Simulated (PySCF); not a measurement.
Ga(H)2(Cl)(MeCN) (C₂H₅ClGaN), SMILES CC#N.[Cl][GaH2] (of its parts, which are bonded in the computed structure), neutral, multiplicity 1.

Coordinates come from a PBE-D3(BJ)/def2-SVP optimisation. The structure was generated by enumeration; whether it is a known compound was not checked.

Method: r2SCAN/def2-TZVP run with PySCF.

Gas-phase values at a fixed geometry.

- total energy = -2519.01466 hartree
- point group = Cs
- highest occupied level = -6.32 eV
- lowest empty level = -1.77 eV
- orbital gap = 4.55 eV
- dipole moment = 8.28 D
- quadrupole, principal values (traceless, Buckingham form, about the centre of nuclear charge) = -14.99, -10.92, 25.91 D·Å
- mean static polarisability = 73.1 bohr³ (10.83 Å³)
- polarisability, principal values = 59.2, 69.4, 90.7 bohr³
